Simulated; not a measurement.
Born–Oppenheimer molecular dynamics of C2H5BOS (10 atoms, charge 0, multiplicity 1). It starts from a relaxed structure.

These are results of RKS PBE-D4/STO-3G, not measurements.

```yaml
ensemble: NVT, Langevin thermostat
time_step: 0.5 fs
steps_asked: 261
set_temperature: 300 K
friction: 0.005 /fs
seed: 446296
```

Frames 10 fs apart, positions in Å, forces in eV/Å.

Velocities at 5 fs (Å/ps):

```
C -1.33 2.59 3.81
C 2.12 -2.33 2.33
S -2.66 -1.51 -1.94
B 2.92 3.33 -1.48
O -2.24 3.68 -1.70
H 15.51 -18.05 5.71
H 8.05 -23.11 -10.07
H -4.11 -11.79 -8.68
H -1.71 -10.34 5.43
H 16.35 -3.74 11.08
```

```xyz
10
Properties=species:S:1:pos:R:3:forces:R:3 time_fs=5 energy_less_start_eV=0.225 T=142
C -0.355 -0.042 -1.389 0.50 -1.25 0.27
C -0.609 -0.986 -0.403 -0.47 0.98 -1.97
S 0.448 -1.393 0.923 0.52 0.06 0.77
B 0.881 0.290 1.507 -0.49 0.84 -0.30
O 0.411 1.483 0.951 0.29 -2.16 -0.09
H -1.059 0.077 -2.239 0.00 0.16 0.42
H 0.693 0.251 -1.619 -0.37 0.37 0.32
H -1.580 -1.515 -0.490 -0.05 -0.01 0.44
H 1.531 0.291 2.487 0.03 0.20 -0.01
H -0.119 1.097 0.103 0.04 0.82 0.15
10
Properties=species:S:1:pos:R:3:forces:R:3 time_fs=15 energy_less_start_eV=0.145 T=181
C -0.349 -0.058 -1.358 0.36 0.15 -1.08
C -0.620 -0.994 -0.428 -0.26 -0.59 0.91
S 0.438 -1.401 0.917 0.77 0.74 0.72
B 0.879 0.322 1.485 -0.67 -1.18 -0.30
O 0.408 1.472 0.947 0.08 0.13 -0.80
H -1.071 0.085 -2.172 -0.11 0.37 -0.13
H 0.691 0.268 -1.569 -0.31 0.16 0.19
H -1.593 -1.525 -0.378 -0.05 0.25 -0.32
H 1.484 0.349 2.488 0.11 0.14 0.12
H -0.073 1.259 0.018 0.08 -0.17 0.69
10
Properties=species:S:1:pos:R:3:forces:R:3 time_fs=25 energy_less_start_eV=0.221 T=113
C -0.346 -0.088 -1.393 0.52 0.77 1.12
C -0.645 -0.998 -0.412 0.02 1.02 -0.92
S 0.452 -1.390 0.931 -0.02 -0.53 0.10
B 0.849 0.275 1.454 -0.18 0.85 0.18
O 0.428 1.457 0.925 -0.16 0.20 -0.38
H -1.079 0.320 -2.092 -0.47 -0.34 -0.40
H 0.607 0.508 -1.399 -0.25 -0.98 -0.30
H -1.674 -1.412 -0.387 0.20 -0.32 -0.02
H 1.464 0.455 2.430 0.35 -0.49 0.32
H -0.135 1.290 0.061 -0.01 -0.17 0.29
10
Properties=species:S:1:pos:R:3:forces:R:3 time_fs=35 energy_less_start_eV=0.131 T=171
C -0.377 -0.076 -1.400 1.35 0.93 0.07
C -0.663 -0.949 -0.427 -0.01 -1.66 1.18
S 0.462 -1.387 0.939 -0.88 0.12 -0.88
B 0.833 0.288 1.479 0.17 0.12 -0.13
O 0.429 1.460 0.883 0.07 -0.48 0.66
H -1.132 0.225 -2.116 -0.32 0.14 -0.76
H 0.653 0.358 -1.474 -0.73 -0.11 -0.27
H -1.638 -1.494 -0.448 0.21 0.30 0.21
H 1.512 0.275 2.435 0.10 0.50 0.11
H -0.214 1.174 0.116 0.04 0.14 -0.21
10
Properties=species:S:1:pos:R:3:forces:R:3 time_fs=45 energy_less_start_eV=0.175 T=133
C -0.420 -0.028 -1.386 0.92 -1.17 0.00
C -0.662 -0.964 -0.400 -0.36 0.24 -0.74
S 0.436 -1.387 0.924 0.05 0.25 0.46
B 0.827 0.313 1.514 0.05 -0.37 -1.18
O 0.424 1.433 0.867 -0.05 0.32 0.35
H -1.128 0.063 -2.214 -0.54 0.29 -0.07
H 0.620 0.245 -1.695 -0.48 0.28 0.66
H -1.654 -1.489 -0.413 0.37 0.32 0.20
H 1.576 0.419 2.399 0.01 -0.05 0.49
H -0.182 1.163 0.052 0.02 -0.11 -0.17
10
Properties=species:S:1:pos:R:3:forces:R:3 time_fs=55 energy_less_start_eV=0.149 T=150
C -0.446 -0.059 -1.374 0.77 0.67 -0.71
C -0.665 -0.956 -0.401 -0.62 -0.54 0.81
S 0.415 -1.384 0.924 0.68 -0.13 0.83
B 0.852 0.295 1.498 -0.71 0.47 -1.04
O 0.420 1.416 0.859 0.14 0.19 -0.01
H -1.218 0.116 -2.123 -0.34 0.30 -0.34
H 0.538 0.425 -1.561 -0.22 -0.38 -0.14
H -1.677 -1.401 -0.308 0.09 -0.16 -0.26
H 1.462 0.535 2.450 0.43 -0.56 0.67
H -0.102 1.129 -0.001 -0.21 0.13 0.20
10
Properties=species:S:1:pos:R:3:forces:R:3 time_fs=65 energy_less_start_eV=0.179 T=112
C -0.457 -0.056 -1.393 0.64 0.30 1.03
C -0.691 -0.956 -0.384 0.10 0.01 -1.02
S 0.391 -1.382 0.950 -0.06 -0.36 -0.38
B 0.858 0.293 1.443 -0.73 -0.86 0.16
O 0.420 1.420 0.852 0.10 0.75 0.03
H -1.260 0.251 -2.060 -0.35 -0.11 -0.54
H 0.524 0.450 -1.562 -0.34 -0.41 0.00
H -1.660 -1.487 -0.416 -0.15 0.02 0.24
H 1.373 0.227 2.484 0.59 0.75 0.26
H -0.170 1.166 0.017 0.20 -0.08 0.23
10
Properties=species:S:1:pos:R:3:forces:R:3 time_fs=75 energy_less_start_eV=0.123 T=153
C -0.475 -0.024 -1.381 0.75 -0.48 -0.16
C -0.713 -0.949 -0.410 0.21 -0.63 0.58
S 0.366 -1.386 0.974 -0.42 -0.56 -0.89
B 0.829 0.256 1.439 0.25 1.89 0.38
O 0.430 1.442 0.864 -0.28 -0.91 -0.31
H -1.225 0.147 -2.158 -0.32 0.15 -0.20
H 0.551 0.333 -1.643 -0.50 0.05 0.41
H -1.670 -1.511 -0.361 -0.09 0.38 -0.19
H 1.500 0.403 2.391 0.13 -0.30 0.14
H -0.194 1.157 0.053 0.28 0.42 0.24
10
Properties=species:S:1:pos:R:3:forces:R:3 time_fs=85 energy_less_start_eV=0.137 T=161
C -0.488 -0.051 -1.385 1.71 -0.04 0.43
C -0.732 -0.958 -0.399 -0.38 0.40 0.13
S 0.339 -1.388 0.978 -0.09 0.86 -0.03
B 0.838 0.324 1.486 0.53 -1.48 -0.10
O 0.458 1.448 0.871 -0.37 1.26 -0.39
H -1.181 0.102 -2.214 -0.38 0.24 -0.14
H 0.540 0.399 -1.499 -0.82 -0.37 -0.19
H -1.760 -1.378 -0.386 0.18 -0.38 0.11
H 1.636 0.433 2.362 -0.44 -0.18 -0.08
H -0.184 1.272 0.065 0.07 -0.32 0.27
10
Properties=species:S:1:pos:R:3:forces:R:3 time_fs=95 energy_less_start_eV=0.126 T=186
C -0.477 -0.113 -1.395 0.15 1.21 -0.49
C -0.783 -0.952 -0.382 0.46 -0.56 0.42
S 0.305 -1.364 0.986 -0.01 0.49 0.05
B 0.866 0.313 1.489 0.10 0.00 0.04
O 0.471 1.493 0.873 -0.12 -1.24 0.22
H -1.236 0.191 -2.134 -0.11 -0.32 -0.15
H 0.497 0.412 -1.557 -0.29 -0.55 0.31
H -1.752 -1.498 -0.396 0.07 0.26 0.09
H 1.609 0.321 2.444 -0.58 0.22 -0.76
H -0.194 1.164 0.118 0.33 0.49 0.27
10
Properties=species:S:1:pos:R:3:forces:R:3 time_fs=105 energy_less_start_eV=0.117 T=207
C -0.508 -0.141 -1.411 0.28 -0.15 0.62
C -0.808 -0.962 -0.364 -0.11 0.17 -0.47
S 0.276 -1.331 0.997 0.10 -0.59 -0.03
B 0.864 0.302 1.428 0.31 0.30 1.49
O 0.483 1.502 0.908 -0.83 -0.17 -0.97
H -1.268 0.126 -2.173 0.37 -0.13 0.03
H 0.548 0.204 -1.530 -0.65 0.17 -0.22
H -1.793 -1.471 -0.308 -0.02 0.24 -0.01
H 1.519 0.351 2.444 -0.19 -0.08 -0.91
H -0.220 1.286 0.134 0.74 0.24 0.47
10
Properties=species:S:1:pos:R:3:forces:R:3 time_fs=115 energy_less_start_eV=0.216 T=134
C -0.530 -0.191 -1.409 0.86 0.36 -1.83
C -0.839 -0.972 -0.365 -0.91 0.44 0.95
S 0.242 -1.314 1.016 -0.12 -0.83 -0.15
B 0.833 0.309 1.424 0.73 -0.47 0.89
O 0.477 1.500 0.916 -0.05 1.29 -0.61
H -1.168 -0.036 -2.308 -0.32 0.03 0.71
H 0.505 0.143 -1.620 -0.01 -0.09 0.32
H -1.907 -1.250 -0.214 0.28 -0.42 -0.20
H 1.620 0.302 2.333 -0.50 0.21 -0.43
H -0.140 1.439 0.078 0.04 -0.52 0.35
```

Of the whole run (130 fs, mean temperature of the second half 163 K): The mean temperature of the second half is 46 % below the set value. A run of 0.13 ps of so small a system gives no equilibrium averages. Limits of this set-up: minimal basis.

The run took 5.3 min on 1 thread of Arm Neoverse V2 (shared host), peak memory 0.081 GiB.
